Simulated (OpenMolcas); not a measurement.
**Ionisation energies of thorium**

```json
{
  "Program": "OpenMolcas",
  "Basis": "ANO-RCC-VTZP [9s8p6d4f2g1h]",
  "Scalar Hamiltonian": "DKH2, point nucleus",
  "Spin-orbit coupling": "RASSI with atomic mean-field integrals over the reference wave functions, term energies averaged over their components"
}
```

Active shells in each charge state: the valence d, s shells, with orbitals averaged over the low states. Where CASPT2's correlated closed shells are named, they are those of the first ion.

A. CASSCF
B. SS-CASPT2, IPEA 0.25 Eh, imaginary shift 0.1 Eh (closed shells correlated: 6s 6p)
C. SS-CASPT2, IPEA 0 Eh, imaginary shift 0.1 Eh (closed shells correlated: 6s 6p)
D. SS-CASPT2, IPEA 0.25 Eh, imaginary shift 0.1 Eh (closed shells correlated: 5d 6s 6p)

Energies in eV between the lowest computed levels, named as in B; reference values from the NIST Atomic Spectra Database with their kind.

| From | To | A | B | C | D | Spin-orbit share in B | Reference |
| --- | --- | --- | --- | --- | --- | --- | --- |
| Th 6d² 7s² ³F₂ | Th+ 6d² 7s ²D_3/2(1) | 4.968 | 6.021 | 6.207 | 6.073 | -0.008 | 6.307 (measured) |

Other lowest levels: A, Th 6d² 7s² ³F₂ to 6d² 7s ⁴F_3/2.

Error against the reference values, in %:

| From | Reference | A | B | C | D |
| --- | --- | --- | --- | --- | --- |
| Th | measured | -21.2 | -4.5 | -1.6 | -3.7 |

Absolute error against the one measured value: A 1.34 eV, B 0.29 eV, C 0.10 eV, D 0.23 eV. C lies closest.

The lowest level within the active space need not be the ion's true ground level.

Cost: the OpenMolcas run behind this needed 5.3 min of wall time on one thread (processor not recorded). Launch command: `pymolcas a.inp > a.log`.
